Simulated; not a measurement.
A set of 12 reactions (hydrolysis), with CCSD(T)/CBS values in kJ/mol:

```tsv
reaction	ΔE
`CC(F)(F)Cl` + H₂O → `CC(O)(F)F` + HCl	-37.2
`N[SiH](F)[SiH2]O` + H₂O → `O[SiH2]O` + `N[SiH2]F`	-130.2
`N[CH2][SnH3]` + H₂O → `O[CH2][SnH3]` + NH₃	23.1
`BOC[SiH2]C` + H₂O → `C[SiH2]O` + `BOC`	-103.2
`C[BH][InH2]` + H₂O → `CBO` + `[InH3]`	-152.4
`FC(F)(F)[SiH3]` + H₂O → `OC(F)(F)[SiH3]` + H–F	-9.8
`NB(F)[SiH3]` + H₂O → `NB(O)F` + SiH₄	-129.0
`C[CH](C)[SbH2]` + H₂O → `[OH][SbH2]` + `CCC`	-14.8
`C=[C]([AlH2])[SiH2]O` + H₂O → `C=C(O)[SiH2]O` + `[AlH3]`	87.3
`[BH2][AlH][OH]` + H₂O → `[OH][AlH][OH]` + BH₃	-165.3
`CCBS` + H₂O → `OBS` + `CC`	-116.6
`[OH][GaH][SiH2]F` + H₂O → `[OH][GaH][OH]` + `F[SiH3]`	-57.7
```

Computed with an electronic-structure code on PBE0-D4/def2-TZVP structures; ΔE is electronic, products minus reactants. CCSD(T)/CBS adds triple-zeta CCSD(T) − MP2 to the extrapolated MP2 energy (def2 sets, frozen cores). This one scheme is used for every species. Functionals use def2-TZVPP. B3LYP here is the variant with VWN-RPA as its local correlation; programs differ in this. Elements past krypton have def2 core potentials. For Ga, In, Sb, Sn outer-core shells are correlated without core-valence functions, which leaves a few kJ/mol of doubt a bond. Scalar relativity is left out up to krypton. One conformer a species, not always the lowest.

(1) Give the mean, mean absolute and largest difference (level minus CCSD(T)/CBS, kJ/mol) for: PBE-D4, PBE0-D4, B3LYP-D4, ωB97X-V, PBE, r2SCAN, HF/def2-TZVPP, MP2/def2-TZVPP, SCS-MP2/def2-TZVPP, HF/def2-QZVPP, MP2/def2-QZVPP, HF/CBS(def2), MP2/CBS(def2), CCSD/CBS(def2). (Estimate.)

The largest T1 diagnostic in the set is 0.015, for `[OH][GaH][OH]` (customary mark 0.02).

CCSD(T)/CBS is a level of theory with its own doubt, and the functionals carry their triple-zeta basis error, so these figures describe this set and don't rank the functionals.

## Answers

(1) The program gave:
| level | mean | mean absolute | largest |
| --- | --- | --- | --- |
| PBE-D4 | 3.6 | 10.0 | 24.1 |
| PBE0-D4 | 1.5 | 6.8 | 15.8 |
| B3LYP-D4 | -5.2 | 6.7 | -14.8 |
| ωB97X-V | -5.8 | 6.6 | -17.5 |
| PBE | 0.7 | 10.4 | -21.2 |
| r2SCAN | -6.2 | 7.4 | -16.2 |
| HF/def2-TZVPP | -19.8 | 21.2 | -31.1 |
| MP2/def2-TZVPP | -4.1 | 6.3 | -14.1 |
| SCS-MP2/def2-TZVPP | -7.6 | 7.6 | -17.1 |
| HF/def2-QZVPP | -20.0 | 21.5 | -32.6 |
| MP2/def2-QZVPP | -2.2 | 5.4 | -12.1 |
| HF/CBS(def2) | -20.1 | 21.6 | -33.0 |
| MP2/CBS(def2) | -0.7 | 5.2 | -11.2 |
| CCSD/CBS(def2) | -1.8 | 2.0 | -3.6 |

Wall times of runs on species here (2 to 14 atoms): PBE-D4/def2-TZVPP single point (37 runs), 0.2 to 4.2 s each on 2 to 4 threads; B3LYP-D4/def2-TZVPP single point (37 runs), 0.25 to 6.5 s each on 2 to 4 threads; wB97X-V/def2-TZVPP single point (37 runs), 0.4 to 11 s each on 2 to 4 threads; CCSD(T)/def2-QZVPP single point (13 runs), 0.75 s to 4.8 min each on 2 to 4 threads, plus one NVIDIA H100 GPU for 2 of the runs; MP2/def2-QZVPP single point (24 runs), 4.2 to 35 s each on 2 to 4 threads; PBE0-D4/def2-TZVP vibrational analysis (36 runs), 0.8 s to 4.3 min each on 2 to 4 threads. They ran on various AMD EPYC, Arm Neoverse and Intel Xeon processors (where recorded). Some hosts and some GPUs were shared, so the times are rough. The program was a development build.
